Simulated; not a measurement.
`[CH3][SnH]([F])[BH]Cl` + `OC(F)(F)F` → `FC(F)(F)OBCl` + `[CH3][SnH2][F]`  (cleavage of the B–Sn bond)

Gas-phase electronic energies from the program, PBE0-D4/def2-TZVP geometries. CBS: MP2 limit from def2 TZ/QZ plus the TZ coupled-cluster correction, frozen cores. DFT in def2-TZVPP. B3LYP here is the variant with VWN-RPA as its local correlation; programs differ in this. def2 core potentials past Kr. For Sn outer-core shells are correlated without core-valence functions, which leaves a few kJ/mol of doubt a bond. One conformer a species, not always the lowest.

| level | ΔE (kJ/mol) | difference from CCSD(T)/CBS |
| --- | --- | --- |
| PBE-D4 | -118.9 | 4.0 |
| B3LYP-D4 | -129.9 | -7.0 |
| ωB97X-V | -130.8 | -7.9 |
| B2PLYP | -131.4 | -8.5 |
| PBE | -119.6 | 3.3 |
| r2SCAN | -130.7 | -7.8 |
| PBE0 | -123.5 | -0.6 |
| B3LYP | -131.2 | -8.3 |
| HF/def2-TZVPP | -143.9 | -21.0 |
| SCS-MP2/def2-TZVPP | -130.1 | -7.2 |
| CCSD/def2-TZVPP | -129.7 | -6.8 |
| CCSD(T)/def2-TZVPP | -128.2 | -5.3 |
| HF/def2-QZVPP | -145.1 | -22.2 |
| MP2/def2-QZVPP | -125.1 | -2.2 |
| SCS-MP2/def2-QZVPP | -127.7 | -4.8 |
| MP2/CBS(def2) | -122.4 | 0.5 |
| CCSD(T)/CBS | -122.9 | 0 |

Largest T1 diagnostic among the species: 0.013.

In def2-TZVPP, CCSD(T) changes the Hartree–Fock value by +15.7 kJ/mol (the triples alone add +1.5 kJ/mol) and MP2 changes it by +16.2 kJ/mol. From PBE to PBE0 (25 % exact exchange), in def2-TZVPP and without D4, ΔE moves by −3.9 kJ/mol.

CCSD(T)/CBS has its own doubt, a few kJ/mol and more with outer-core shells, so smaller differences from it don't rank the levels.

Wall-clock times of runs on species here (6 to 10 atoms): PBE-D4/def2-TZVPP single point (4 runs), 1.4 to 3.2 s each; PBE0-D4/def2-TZVP vibrational analysis (3 runs), 60 s to 2.9 min each. They ran on 2 to 4 threads of AMD EPYC 7R13 or Arm Neoverse V1 (where recorded). Some hosts were shared, so the times are rough. The program was a development build.
